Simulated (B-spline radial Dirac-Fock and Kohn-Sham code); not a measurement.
Scattering functions of As³⁺

System: arsenic as As³⁺, configuration [Ar] 3d10 4s2, inside a Watson sphere of charge -3 and radius 1.8 Å (a model of the Madelung potential; inside it an electron's potential energy is raised by 24.0 eV).

Input of the calculation (task.json; shells as n, l, electrons):

```json
{"items": [{
  "Z": 33,
  "q": 3,
  "cfg": [[1, 0, 2], [2, 0, 2], [2, 1, 6], [3, 0, 2], [3, 1, 6], [3, 2, 10], [4, 0, 2]],
  "A": 75,
  "rrms": 4.0968,
  "watson": [-3, 1.8],
  "do": ["scatter"],
  "s": [0.0, 0.08, 0.1, 0.12, 0.14, 0.17, 0.21, 0.26, 0.31, 0.37, 0.45, 0.55, 0.66, 0.8, 0.97, 1.17, 1.41, 1.71, 2.06, 2.5, 3.02, 3.65, 4.41],
  "pz": [0, 0.1, 0.2, 0.3, 0.4, 0.5, 0.6, 0.8, 1.0, 1.2, 1.4, 1.6, 1.8, 2.0, 2.5, 3.0, 4.0, 5.0, 7.0, 10.0, 15.0, 20.0, 30.0, 40.0, 60.0, 100.0],
  "hv_scatter": [1000, 2000, 8047.8, 20000, 30000, 100000, 200000, 500000]
}]}
```

Launch: `python xray_run.py task.json out`

Level of theory: Dirac-Fock orbitals of the configuration average with a finite nucleus; a B-spline atomic structure program. f₀ is the Fourier transform of the spherical electron density, S the Waller-Hartree incoherent function, and s = sin θ/λ. The electron scattering factor follows from the Mott-Bethe formula f_e = 0.023934 Å⁻¹·(Z − f₀)/s².

| s (Å⁻¹) | f₀ | S | f_e (Å) |
| --- | --- | --- | --- |
| 0 | 30.000 | 0.000 | – |
| 0.08 | 29.249 | 0.992 | 14.028 |
| 0.1 | 28.853 | 1.465 | 9.926 |
| 0.12 | 28.391 | 1.976 | 7.660 |
| 0.14 | 27.876 | 2.504 | 6.257 |
| 0.17 | 27.024 | 3.291 | 4.949 |
| 0.21 | 25.795 | 4.293 | 3.910 |
| 0.26 | 24.192 | 5.473 | 3.119 |
| 0.31 | 22.588 | 6.620 | 2.593 |
| 0.37 | 20.719 | 7.991 | 2.147 |
| 0.45 | 18.370 | 9.777 | 1.729 |
| 0.55 | 15.713 | 11.833 | 1.368 |
| 0.66 | 13.213 | 13.823 | 1.087 |
| 0.8 | 10.728 | 16.009 | 0.833 |
| 0.97 | 8.668 | 18.213 | 0.619 |
| 1.17 | 7.209 | 20.228 | 0.451 |
| 1.41 | 6.198 | 21.998 | 0.323 |
| 1.71 | 5.345 | 23.587 | 0.226 |
| 2.06 | 4.471 | 24.954 | 0.161 |
| 2.5 | 3.471 | 26.202 | 0.113 |
| 3.02 | 2.552 | 27.190 | 0.080 |
| 3.65 | 1.856 | 27.927 | 0.056 |
| 4.41 | 1.429 | 28.470 | 0.039 |

f₀ starts at the number of electrons, 30, and has fallen to half at s ≈ 0.58 Å⁻¹. The sum of ⟨r²⟩ over the electrons is 16.60 bohr². For an ion f_e diverges as s goes to zero, because of the net charge.
